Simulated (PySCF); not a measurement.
Isomers of C3H5F3O. Theory: PBE0-D3(BJ)/def2-SVP geometry optimisation, gas phase in PySCF. Energies are electronic, without zero-point or thermal terms, for one conformer each. No frequencies were run at this level. Point groups hold within 0.08 Å.

Question: Rank from lowest to highest electronic energy at this level (kcal/mol).
A. `[OH:1][CH2:2][CH2:3][C:4]([F:5])([F:6])[F:7]` with H–O1–C2–C3 -68°, O1–C2–C3–C4 -179°
B. `[CH3:1][O:2][C@H:3]([F:4])[CH:5]([F:6])[F:7]` with C1–O2–C3–F4 -71°, O2–C3–C5–F6 -70°
C. `[CH3:1][C@H:2]([OH:3])[C:4]([F:5])([F:6])[F:7]` with C1–C2–O3–H 179°

Answer: C (0.0), A (3.1), B (23.4).

As drawn, the lowest has an O–H bond, which the highest lacks.

```json
{"SMILES": "C[C@H](O)C(F)(F)F", "E (Eh)": "-491.23160", "E rel (kcal/mol)": "0.0", "dipole (D)": "1.51", "point group": "C1", "A, B, C (MHz)": "3545, 2429, 1988"}
{"SMILES": "OCCC(F)(F)F", "E (Eh)": "-491.22666", "E rel (kcal/mol)": "3.1", "dipole (D)": "1.91", "point group": "–", "A, B, C (MHz)": "5054, 1461, 1443"}
{"SMILES": "CO[C@H](F)C(F)F", "E (Eh)": "-491.19438", "E rel (kcal/mol)": "23.4", "dipole (D)": "2.50", "point group": "C1", "A, B, C (MHz)": "3958, 1914, 1636"}
```

Timing: 3 timed runs behind this (PBE0-D3(BJ)/def2-SVP geometry optimisation; inputs of 12 atoms) took 35 to 56 s of wall time each, on one thread of Arm Neoverse V2 (where recorded). Some hosts were shared with other jobs.
